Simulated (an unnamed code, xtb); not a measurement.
Molecule: NH₄ (charge 0, doublet). 
Coordinates optimised at B3LYP-D3(BJ)/def2-TZVP (unnamed code):
```xyz
5

N      0.1718     0.2172     0.1794
H     -0.2917    -0.4540     0.7796
H     -0.5334     0.6893    -0.3733
H      0.7830    -0.2884    -0.4502
H     -1.1605    -1.4673    -1.2118
```
Charge 0, spin multiplicity 2.

Harmonic wavenumbers from GFN2-xTB (xtb, at its own minimum), cm⁻¹: 288, 368, 724, 1097, 1495, 1548, 2863, 3430, 3468.

### Question
Give the harmonic wavenumbers at B3LYP-D3(BJ)/def2-TZVP (unnamed code, finite differences of forces, unscaled).

### Answer
195, 195, 249, 972, 1662, 1662, 3472, 3601, 3601 cm⁻¹. Zero-point energy 22.3 kcal/mol.

### Question
From these and the geometry, give the ideal-gas thermochemistry at 298.15 K and 1 atm (rigid rotor, harmonic oscillator).

### Answer
Point group C3v, rotational symmetry number 3. Rotational constants 186.1, 66.48, 66.48 GHz. S(trans) 34.61, S(rot) 14.44, S(vib) 6.21, S(elec, spin only) 1.38, S 56.6 cal/(mol K). H(298) - H(0) 3.42 kcal/mol; G - E(el) 8.8 kcal/mol.
